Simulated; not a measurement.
Species: Ga15+. Configuration: [Ne] 3s2 3p4.

Calculated with a radial shooting solver on a logarithmic mesh with Libxc functionals: Dirac Kohn-Sham, XLYP, spin-unpolarised, spherical densities, finite nucleus; open shells fill j = l - 1/2 first; Fermi nuclear charge, rms radius 3.9973 fm.

Energy parts (eV):
| part | energy |
|---|---|
| total | -49887.584 |
| kinetic | 50968.668 |
| electron-nucleus | -111462.871 |
| Hartree | 12228.877 |
| exchange-correlation | -1622.258 |

Orbitals (lengths in bohr, moments of r in powers of bohr; <r^-3> diverges for s and p1/2; r(max) is where P^2 peaks):
| orbital | occ. | eigenvalue (eV) | <r^2> | r(max) | <r^4> | <r^-3> | small-component weight |
|---|---|---|---|---|---|---|---|
| 1s1/2 | 2 | -10757.99 | 0.003178 | 0.03178 | 0.00002599 | - | 1.25e-02 |
| 2s1/2 | 2 | -1784.481 | 0.05499 | 0.1820 | 0.005199 | - | 2.45e-03 |
| 2p1/2 | 2 | -1642.300 | 0.04274 | 0.1441 | 0.003650 | - | 2.43e-03 |
| 2p3/2 | 4 | -1614.320 | 0.04418 | 0.1470 | 0.003872 | 870.6 | 2.38e-03 |
| 3s1/2 | 2 | -583.4112 | 0.3636 | 0.5228 | 0.1963 | - | 7.61e-04 |
| 3p1/2 | 2 | -536.6119 | 0.3554 | 0.5075 | 0.1950 | - | 7.30e-04 |
| 3p3/2 | 2 | -531.0518 | 0.3627 | 0.5133 | 0.2027 | 174.3 | 7.21e-04 |

The highest occupied level is 3p3/2 at -531.05 eV. Summed over all electrons, <r^2> = 2.542 bohr^2, which gives a Langevin (diamagnetic) susceptibility term of -2.01 x 10^-6 cm^3/mol. The electron density at the nucleus is 2.842e+04 e/bohr^3.

The calculation behind this took 0.09 s of wall time on one thread (processor not recorded).
